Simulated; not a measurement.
`C#C[SiH](F)F` + HCl → `C#C[SiH](F)Cl` + H–F at 700 K and 1 bar (ligand exchange at the Si–F bond).

Computed with an electronic-structure code on PBE0-D4/def2-TZVP structures; ΔE is electronic, products minus reactants. CCSD(T)/CBS is the MP2 limit (def2-TZVPP, def2-QZVPP) plus CCSD(T) − MP2 in def2-TZVPP, frozen cores. This one scheme is used for every species.

```
        species  CCSD(T)/CBS energy (Eh)  H − E (kJ/mol)  S (J/(mol·K))
 `C#C[SiH](F)F`               -566.05448           151.4          409.5
            HCl               -460.38127            38.4          211.8
`C#C[SiH](F)Cl`               -926.02177           150.0          424.1
            H–F               -100.39570            45.2          198.5
```

H − E and S are ideal-gas, rigid-rotor, harmonic terms from PBE0-D4/def2-TZVP, for one conformer and one mirror image of each species. 1 Eh = 2625.50 kJ/mol, R = 8.31446 J/(mol·K).

Question: By hand: ΔE, ΔH, ΔS and ΔG.

Answer: ΔE = (-926.02177) + (-100.39570) − (-566.05448) − (-460.38127) = 0.01828 Eh = 48.0 kJ/mol. Δ(H − E) = 150.0 + 45.2 − 151.4 − 38.4 = 5.4, so ΔH = 53.4 kJ/mol. ΔS = 424.1 + 198.5 − 409.5 − 211.8 = 1.3 J/(mol·K). ΔG = 53.4 − 700 × (1.3)/1000 = 52.5 kJ/mol.

Question: By hand: the equilibrium constant, and the temperature at which ΔG would vanish if ΔH and ΔS stayed fixed.

Answer: log₁₀ K = −ΔG/(RT ln 10) = -3.9. ΔG = 0 at ΔH/ΔS = 41077 K, far beyond where these terms or the molecules hold.

The number of gas molecules stays the same, so ΔS is small and ΔH decides. A doubt of 5 kJ/mol in ΔE shifts log₁₀ K by 0.4 here. Other conformers and mirror images would add mixing entropy, several J/(mol·K) or more a flexible species. These are equilibria of isolated gas molecules and say nothing of rates. Largest T1 diagnostic: 0.013 (customary marks: 0.02 for closed shells, 0.045 for open ones).

Wall-clock times of runs on species here (2 to 7 atoms): CCSD(T)/def2-QZVPP single point (2 runs), 0.75 to 0.95 s each; PBE0-D4/def2-TZVPP single point (4 runs), 0.15 to 2.7 s each; PBE0-D4/def2-TZVP relaxation (4 runs), 0.65 to 23 s each; MP2/def2-QZVPP single point (2 runs), 13 to 16 s each; CCSD(T)/def2-TZVPP single point (4 runs), 0.25 to 35 s each; PBE0-D4/def2-TZVP vibrational analysis (4 runs), 1.2 to 80 s each. They ran on 2 threads (processor not recorded). The program was a development build.
